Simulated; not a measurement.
Rh17+, 28 electrons, occupied as [Ar] 3d10. All-electron calculation, Dirac Kohn-Sham, SOGGA, spin-unpolarised, spherical densities, point nucleus. Program: a radial shooting solver on a logarithmic mesh with Libxc functionals.

Unscreened Slater integrals over Kohn-Sham orbitals (hartree). Large and small components are both included.

| integral | value |
|---|---|
| F0(3d5/2,3d5/2) | 2.5145 |
| F2(3d5/2,3d5/2) | 1.2565 |
| F4(3d5/2,3d5/2) | 0.80241 |
| F0(3d5/2,3d3/2) | 2.5256 |
| F2(3d5/2,3d3/2) | 1.2606 |
| G2(3d5/2,3d3/2) | 1.2546 |
| G4(3d5/2,3d3/2) | 0.80107 |
| F0(3d5/2,3p3/2) | 2.3955 |
| F2(3d5/2,3p3/2) | 1.1592 |
| G1(3d5/2,3p3/2) | 1.3253 |
| G3(3d5/2,3p3/2) | 0.85324 |
| F0(3d5/2,3p1/2) | 2.4311 |
| G3(3d5/2,3p1/2) | 0.87625 |
| F0(3d3/2,3d3/2) | 2.5369 |
| F2(3d3/2,3d3/2) | 1.2649 |
| F0(3d3/2,3p3/2) | 2.4047 |
| F2(3d3/2,3p3/2) | 1.1595 |
| G1(3d3/2,3p3/2) | 1.3201 |
| G3(3d3/2,3p3/2) | 0.85000 |
| F0(3d3/2,3p1/2) | 2.4408 |
| G1(3d3/2,3p1/2) | 1.3695 |
| F0(3p3/2,3p3/2) | 2.3250 |
| F2(3p3/2,3p3/2) | 1.1721 |
| F0(3p3/2,3p1/2) | 2.3556 |
| G2(3p3/2,3p1/2) | 1.1812 |
| F0(3p1/2,3p1/2) | 2.3878 |

Run time: the calculation behind this took 0.12 s on one thread of Arm Neoverse N1. The host was shared, so the time is rough.
